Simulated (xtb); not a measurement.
Someone meant to run GFN2-xTB run with xtb on B2 (SMILES [B][B]), triplet, geometry from GFN2-xTB, atoms displaced at random by about 0.06 Å a coordinate.

xtb was given this input:
```
$ xtb mol.xyz --gfn 2 --chrg 0 --uhf 2 --hess --json

# file mol.xyz
2

B     -0.01512855    -0.00920136    -0.68441350
B     -0.07588206     0.03980541     0.68542406
```

Output, abridged:

```
   ID    Z sym.   atoms
    1    5 B      1, 2

           -------------------------------------------------
          |                Calculation Setup                |
           -------------------------------------------------

           -------------------------------------------------
          |                 G F N 2 - x T B                 |
           -------------------------------------------------

          ...................................................
          :                      SETUP                      :
          :.................................................:
          :  # basis functions                   8          :
          :  # atomic orbitals                   8          :
          :  # shells                            4          :
          :  # electrons                         6          :
          :  max. iterations                   250          :
          :  Hamiltonian                  GFN2-xTB          :
          :  restarted?                      false          :
          :  GBSA solvation                  false          :
          :  PC potential                    false          :
          :  electronic temp.          300.0000000     K    :
          :  accuracy                    1.0000000          :
          :  -> integral cutoff          0.2500000E+02      :
          :  -> integral neglect         0.1000000E-07      :
          :  -> SCF convergence          0.1000000E-05 Eh   :
          :  -> wf. convergence          0.1000000E-03 e    :
          :  Broyden damping             0.4000000          :
          :  net charge                          0          :
          :  unpaired electrons                  2          :
          ...................................................

 iter      E             dE          RMSdq      gap      omega  full diag
   1     -2.2239556 -0.222396E+01  0.205E+01    1.48       0.0  T
   2     -2.2243037 -0.348049E-03  0.122E+01    1.53       1.0  T
   3     -2.2263706 -0.206693E-02  0.150E+00    1.84       1.0  T
   4     -2.2264097 -0.391015E-04  0.651E-01    1.81       1.0  T
   5     -2.2264161 -0.635011E-05  0.220E-01    1.80       1.0  T
   6     -2.2264169 -0.867803E-06  0.618E-03    1.79      11.4  T
   7     -2.2264169 -0.178876E-09  0.447E-03    1.79      15.8  T
   8     -2.2264169 -0.244732E-09  0.588E-05    1.79    1201.7  T
   9     -2.2264169 -0.515143E-13  0.118E-07    1.79  100000.0  T

[...]
         :: total energy              -2.162011171582 Eh    ::
[...]
          :  imag. cutoff                  -20.0000000 cm⁻¹ :
          :.................................................:

    mode    ω/cm⁻¹     T·S(HO)/kcal·mol⁻¹    T·S(FR)/kcal·mol⁻¹   T·S(vib)
   ------------------------------------------------------------------------
   ------------------------------------------------------------------------

   temp. (K)  partition function   enthalpy   heat capacity  entropy
                                   cal/mol     cal/K/mol   cal/K/mol   J/K/mol
 298.15  VIB   1.00                    0.366      0.012      0.001
         ROT   62.5                  592.502      1.987     10.206
         INT   62.5                  592.867      1.999     10.208
         TR   0.973E+26             1481.254      4.968     35.137
         TOT                        2074.1212     6.9673    45.3448   189.7228

       T/K    H(0)-H(T)+PV         H(T)/Eh          T*S/Eh         G(T)/Eh
   ------------------------------------------------------------------------
    298.15    0.330532E-02    0.786488E-02    0.215448E-01   -0.136799E-01
   ------------------------------------------------------------------------

         :::::::::::::::::::::::::::::::::::::::::::::::::::::
         ::                  THERMODYNAMIC                  ::
         :::::::::::::::::::::::::::::::::::::::::::::::::::::
         :: total free energy          -2.175691083334 Eh   ::
         ::.................................................::
         :: total energy               -2.162011171582 Eh   ::
         :: zero point energy           0.004559557498 Eh   ::
         :: G(RRHO) w/o ZPVE           -0.018239469250 Eh   ::
         :: G(RRHO) contrib.           -0.013679911751 Eh   ::
         :::::::::::::::::::::::::::::::::::::::::::::::::::::

           -------------------------------------------------
          | TOTAL ENERGY               -2.162011171582 Eh   |
          | TOTAL ENTHALPY             -2.154146291590 Eh   |
          | TOTAL FREE ENERGY          -2.175691083334 Eh   |
          | GRADIENT NORM               0.064344256788 Eh/α |
          | HOMO-LUMO GAP               1.792860135311 eV   |
           -------------------------------------------------
########################################################################
[WARNING] Runtime exception occurred
-1- hessian_numhess: Hessian on incompletely optimized geometry!
########################################################################

normal termination of xtb
```

Problem. Why isn't this the intended calculation, and what should change?

Solution. --hess was run on a geometry that wasn't optimised. The run ends without an error, but with the wrong result: -2.16201 Eh against -2.16337 Eh for the correct input (0.85 kcal/mol). Signs: gap 1.79 eV in place of 1.70 eV; gradient norm 0.064 Eh/bohr in place of 0.001 Eh/bohr. In both runs GFN2-xTB's triplet has 1.5 electrons in each π orbital and one in a σ orbital, so these values are not those of the real molecule's π² ground triplet. Mend: use --ohess.
```diff
-$ xtb mol.xyz --gfn 2 --chrg 0 --uhf 2 --hess --json
+$ xtb mol.xyz --gfn 2 --chrg 0 --uhf 2 --ohess --json
```
